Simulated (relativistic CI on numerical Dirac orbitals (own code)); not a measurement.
Radial Dirac CI calculation of Lr²⁺: levels, rates and radial parameters.

Command:

```sh
python run_levels.py task.json out
```

Input:

```
atom Lr  Z=103  charge=2  electrons=101
nucleus A=266  rms_radius_fm=5.9465
hamiltonian dirac-coulomb  breit=on  qed=on  c_scale=1
orbitals kli  potential=per-configuration
slater_scale 0.85
correlation p86
mixing on
configurations
  [Rn] 5f14 7s
  [Rn] 5f14 6d
  [Rn] 5f14 7p
  [Rn] 5f14 7d
  [Rn] 5f14 7f
  [Rn] 5f13 6d2
  [Rn] 5f14 8s
  [Rn] 5f13 7s2
  [Rn] 5f13 6d 7s
  [Rn] 5f14 8p
  [Rn] 5f14 6f
  [Rn] 5f13 6d 7p
  [Rn] 5f14 9s
  [Rn] 5f14 8d
  [Rn] 5f14 9p
  [Rn] 5f14 5g
  [Rn] 5f14 10s
  [Rn] 5f14 9d
  [Rn] 5f13 5g 7s
  [Rn] 5f13 7s 7p
  [Rn] 5f13 7p2
  [Rn] 5f12 6d 7s2
  [Rn] 5f13 7s 8p
  [Rn] 5f13 8s2
  [Rn] 5f13 7s 8s
end
```

Hardware: one thread of Intel Xeon Platinum 8488C, on a shared host. Rates were computed among at most 200 levels.

Q: How large is the problem, and how long does it take?

A: 509 determinants at the lowest M give 509 levels; 258 SCF iterations in all; about 6.3 s of CPU and 0.14 GiB at the peak.
